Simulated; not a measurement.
Total energies of C₄₈H₄₆, a nanocrystal cut from hexagonal diamond from the program at PBE-D4/def2-TZVP, gas phase (1 Eh = 27.2114 eV = 2625.5 kJ/mol). The reference geometry is relaxed at PBE-D4/def2-SVP.

```tsv
state	geometry	energy (Eh)
charge 0 singlet	reference	-1855.34761
charge 1 doublet	reference	-1855.10673
charge -1 doublet	reference	-1855.31584
free C atom (triplet)	–	-37.79597
free H atom (doublet)	–	-0.49962
```

Single mean-field runs in def2-TZVP are fitted with def2-universal-jkfit.

(1) Work out the vertical ionisation energy to the doublet.

(2) Work out the vertical electron affinity, to the doublet.

(3) Give the fundamental gap IE − EA, the Mulliken electronegativity (IE + EA)/2 and the hardness (IE − EA)/2.

(4) What is the binding energy per atom against free atoms?

(1) E(charge 1 doublet) − E(charge 0 singlet) = -1855.10673 − (-1855.34761) = 0.24088 Eh = 6.55 eV. For comparison, −ε of the highest occupied level is 4.85 eV at this level, 1.70 eV less.

(2) E(charge 0 singlet) − E(charge -1 doublet) = -1855.34761 − (-1855.31584) = -0.03177 Eh = -0.86 eV; negative, so the extra electron isn't bound. The basis lacks diffuse functions, which makes affinities too small.

(3) From the values in Eh: IE − EA = 0.24088 − (-0.03177) = 0.27265 Eh = 7.42 eV; (IE + EA)/2 = 2.85 eV; (IE − EA)/2 = 3.71 eV. The HOMO–LUMO gap of the same run is 4.62 eV, 2.80 eV smaller than the fundamental gap.

(4) Atoms: 48 × (-37.79597) + 46 × (-0.49962) = -1837.18908 Eh. Binding: -1837.18908 − (-1855.34761) = 18.15853 Eh = 494.12 eV, or 5.26 eV for each of 94 atoms (no zero-point energy, no counterpoise term).

At PBE-D4/def2-TZVP the gap within one spin of the charge 1 doublet nearly closes, so an electron or hole may be smeared out by delocalisation error. At PBE-D4/def2-TZVP the highest occupied level of the charge -1 doublet lies above zero (up to 2.19 eV). By energy differences it is unbound by 0.86 eV (vertical, to the charge 0 singlet, at PBE-D4/def2-TZVP) and held by the finite basis.

Timing: 3 timed runs behind this (PBE-D4/def2-TZVP single point; inputs of 94 atoms) took 21 to 41 s of wall time each, on one NVIDIA H100 GPU, with 11 threads of AMD EPYC 7R13. Launch command: `dft run in.yaml --threads 11 --pin off --events-out ev --progress --plain --max-ram 174080MiB --backend cuda --devices 0, --max-vram 75GiB`. The hosts were shared, so the times are rough. The program was a development build.
